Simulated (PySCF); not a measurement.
Identify the unknown among the candidates.

All candidates are C6H8Ge.

* 1H NMR: chemical shifts (computed TMS as zero) by class: 4.97 (1 H), 2.27 (1 H), 2.01 (3 H), 0.51 (3 H) ppm [GIAO KT2/pcSseg-1]
* UV, strongest line: among the 10 lowest singlet transitions: S9 at 7.64 eV (162 nm, f = 0.190) [TDDFT CAM-B3LYP/def2-SVPD]
* Rotational structure: rotational constants A, B, C: 2.733, 1.018, 0.811 GHz [PBE0-D3(BJ)/def2-SVP]
* NMR, other nuclei: isotropic shieldings of nuclei other than C and H, by class: 1487 (1 Ge) ppm [GIAO KT2/pcSseg-1]
* Polarisability: 99.6 au [CAM-B3LYP/def2-SVPD]
* Triplet: lowest triplet excitation (Tamm–Dancoff): 5.01 eV [TDA CAM-B3LYP/def2-SVPD]
* UV, first state: lowest singlet excitation: 6.02 eV (206 nm, f = 0.000) [TDDFT CAM-B3LYP/def2-SVPD]
* 13C NMR: chemical shifts (computed TMS as zero) by class: 101.5 (1 C), 90.4 (1 C), 77.7 (1 C), 73.4 (1 C), 6.6 (1 C), 1.2 (1 C) ppm [GIAO KT2/pcSseg-1]
* Dipole: 1.15 D [CAM-B3LYP/def2-SVPD]

Electronic properties: PySCF, gas phase, density fitting. Levels stand in brackets. Geometry: PBE0-D3(BJ)/def2-SVP; no solvent, vibrations or thermal averaging. Relativistic effects, spin–orbit coupling among them, are left out although an element past zinc is present. Each NMR value is the plain mean over a class of atoms that symmetry, rotation or inversion makes alike.

Question: Which candidate is it?
A. `C=CC1=[CH][GeH2][CH]=C1`
B. `C#[C][Ge@H]([CH3])[C]#CC`
C. `C#C[C@H]1C=C[CH2][GeH2]1`
D. `C#[C][GeH]1[CH2]C=C[CH2]1`
E. `C=[CH][GeH]1[CH]=CC=[CH]1`

Answer: B. It is `C#[C][Ge@H]([CH3])[C]#CC`. Numbering: `[CH:1]#[C:2][Ge@H:3]([CH3:4])[C:5]#[C:6][CH3:7]`. 6 carbons fall into 6 classes; from least to most shielded: alkyne carbon [C6] (101.5 ppm), terminal alkyne carbon [C1] (90.4 ppm), alkyne carbon [C2] (77.7 ppm), alkyne carbon [C5] (73.4 ppm), propargylic carbon [C7] (6.6 ppm), sp3 carbon bound to germanium [C4] (1.2 ppm). Hydrogen classes from least to most shielded: 1 H on a germanium bonded to 3 C and H, Ge3 (4.97 ppm), 1 H on a terminal alkyne carbon, C1 (2.27 ppm), 3 H on a propargylic carbon, C7 (2.01 ppm), 3 H on an sp3 carbon bound to germanium, C4 (0.51 ppm). The other shieldings belong to: 1487 ppm, germanium bonded to 3 C and H [Ge3]. The optimised geometry has point group C1 and is an asymmetric top. NMR values of atoms bound to Ge lack the spin–orbit term that these neighbours bring.

The others, at the same levels:
- `C#C[C@H]1C=C[CH2][GeH2]1` fails: its computed lowest triplet excitation (Tamm–Dancoff) is 4.33 eV (against 5.01 eV), strongest line among the 10 lowest singlet transitions is S7 at 7.15 eV (173 nm, f = 0.101) (against S9 at 7.64 eV) and static isotropic polarisability is 96.8 au (against 99.6 au).
- `C#[C][GeH]1[CH2]C=C[CH2]1` fails: it has 4 carbon classes against 6; its computed 13C shifts are 130.3 (2 C), 92.6 (1 C), 79.6 (1 C), 22.3 (2 C) ppm, 1H shifts are 5.99 (2 H), 4.91 (1 H), 2.40 (1 H), 1.93 (2 H), 1.91 (2 H) ppm and lowest triplet excitation (Tamm–Dancoff) is 4.29 eV (against 5.01 eV).
- `C=CC1=[CH][GeH2][CH]=C1` fails: its computed 13C shifts are 151.0 (1 C), 139.1 (1 C), 134.1 (1 C), 125.1 (1 C), 122.8 (1 C), 112.0 (1 C) ppm, 1H shifts are 7.37 (1 H), 6.43 (1 H), 6.29 (1 H), 5.86 (1 H), 5.53 (1 H), 5.27 (1 H), 4.86 (2 H) ppm and lowest singlet excitation is 4.40 eV (282 nm, f = 0.087) (against 6.02 eV).
- `C=[CH][GeH]1[CH]=CC=[CH]1` fails: it has 4 carbon classes against 6; its computed 13C shifts are 143.2 (2 C), 131.9 (1 C), 131.0 (1 C), 124.8 (2 C) ppm, 1H shifts are 6.92 (2 H), 6.27 (1 H), 6.18 (2 H), 5.99 (1 H), 5.93 (1 H), 5.16 (1 H) ppm and lowest singlet excitation is 4.53 eV (274 nm, f = 0.050) (against 6.02 eV).

Each candidate is one conformer, not necessarily the lowest. Dipoles, sizes and rotational constants follow the conformer. The torsions of the flexible species, by atom-mapped SMILES:
- `[CH2:1]=[CH:2][C:3]1=[CH:4][GeH2:5][CH:6]=[CH:7]1`: C1–C2–C3–C4 177°
- `[CH2:1]=[CH:2][GeH:3]1[CH:4]=[CH:5][CH:6]=[CH:7]1`: C1–C2–Ge3–C4 -4°

The conformers of `C#C[C@H]1C=C[CH2][GeH2]1` and `C#[C][GeH]1[CH2]C=C[CH2]1` aren't listed.

Wall time of the runs with 15 atoms in the input: KT2/pcSseg-1 NMR shielding (4 runs), 31 s to 1.7 min each; PBE0-D3(BJ)/def2-SVP geometry optimisation, 2.1 min; TDDFT CAM-B3LYP/def2-SVPD (5 runs), 4 to 9.8 min each. They ran on one thread of various Arm Neoverse and Intel Xeon processors. The times give a sense of scale, and aren't a controlled comparison. The hosts were shared with other jobs.
